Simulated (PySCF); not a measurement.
Ga(F)2(OH)(NH3) (F2GaH4NO), SMILES N.[F][Ga]([OH])[F] (of its parts, which are bonded in the computed structure), neutral, multiplicity 1. Atoms are numbered in the order given.

```xyz
9

Ga    -0.0220     0.1972     0.0000
F      0.8703     0.5978    -1.4911
F      0.8703     0.5978     1.4911
O     -1.8330     0.2155     0.0000
H     -2.1981     1.1177     0.0000
N      0.1795    -1.8663     0.0000
H      0.6895    -2.1808     0.8366
H      0.6895    -2.1808    -0.8366
H     -0.7588    -2.2906     0.0000
```
Charge 0, spin multiplicity 1.

Coordinates come from a PBE-D3(BJ)/def2-SVP optimisation. The structure was generated by enumeration; whether it is a known compound was not checked. The values are those of a single conformer.

These are PBE-D3(BJ)/def2-SVP run with PySCF values and carry that method's errors.

Frequencies are harmonic and unscaled.

Question: List the normal modes with their intensities. (The exact figures need the calculation; the answer reports its results.)

Answer: 
```
mode  ν (cm⁻¹)  IR (km/mol)  moving atoms (share of kinetic energy)
----  --------  -----------  --------------------------------------
1           83          9.1                  F 39 %, H 38 %, N 20 %
2          104          9.5          N 28 %, O 25 %, H 24 %, F 15 %
3          130         60.1                  H 71 %, F 12 %, Ga 9 %
4          154          1.7                                  H 98 %
5          185         17.4                         F 81 %, Ga 14 %
6          192         66.6                 O 56 %, F 26 %, Ga 10 %
7          204         64.6                 F 39 %, Ga 29 %, O 20 %
8          399          9.3                 N 64 %, Ga 19 %, H 17 %
9          611         11.9                  F 64 %, O 16 %, H 15 %
10         613          5.1                  H 71 %, N 16 %, F 13 %
11         623          8.7                  H 59 %, O 23 %, N 13 %
12         683        100.1                  F 62 %, Ga 28 %, H 9 %
13         694        129.9                 O 44 %, Ga 28 %, F 20 %
14         807         76.7                                  H 91 %
15        1136        180.1                          H 82 %, N 18 %
16        1563         24.8                                  H 95 %
17        1565         25.0                                  H 95 %
18        3385         18.7                                  H 98 %
19        3516         63.5                           H 92 %, N 8 %
20        3520         61.9                           H 92 %, N 8 %
21        3759         43.2                                  H 94 %
```
